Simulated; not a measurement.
Values are calculated unless marked as measured or tabulated.
Species: Cr2+. Configuration: [Ar] 3d4. Code: a radial shooting solver on a logarithmic mesh with Libxc functionals. Model: scalar-relativistic Kohn-Sham, r2SCAN, spin-polarised, spherical densities, finite nucleus; open shells are filled with parallel spins first; meta-GGA in the generalised Kohn-Sham scheme; Fermi nuclear charge, rms radius 3.6452 fm.

Normalised radial functions P(r) = r R(r), r in bohr:

r,2p up,3d up
0.004936,0.0106,0.0000
0.006326,0.0168,0.0000
0.008042,0.0263,0.0001
0.01031,0.0417,0.0001
0.01321,0.0656,0.0002
0.01679,0.1009,0.0004
0.02151,0.1557,0.0009
0.02757,0.2369,0.0018
0.03505,0.3494,0.0035
0.04491,0.5101,0.0068
0.05755,0.7228,0.0130
0.07316,0.9773,0.0238
0.09375,1.2764,0.0434
0.1192,1.5658,0.0752
0.1527,1.8047,0.1275
0.1957,1.9066,0.2064
0.2488,1.8154,0.3123
0.3188,1.5158,0.4502
0.4086,1.0757,0.6054
0.5194,0.6381,0.7492
0.6656,0.2960,0.8585
0.8529,0.1024,0.8900
1.084,0.0259,0.8348
1.389,0.0040,0.7041
1.766,0.0004,0.5351
2.263,0.0000,0.3528
2.9,0.0000,0.1958
3.687,0.0000,0.0891
4.725,0.0000,0.0295

2p up: eigenvalue -587.57 eV, 0 radial nodes, <r> = 0.260 bohr, 90 % of the charge inside 0.426 bohr. 3d up: eigenvalue -24.307 eV, 0 radial nodes, <r> = 1.20 bohr, 90 % of the charge inside 2.04 bohr.

The run behind this took 0.18 s of wall time on one thread (processor not recorded).
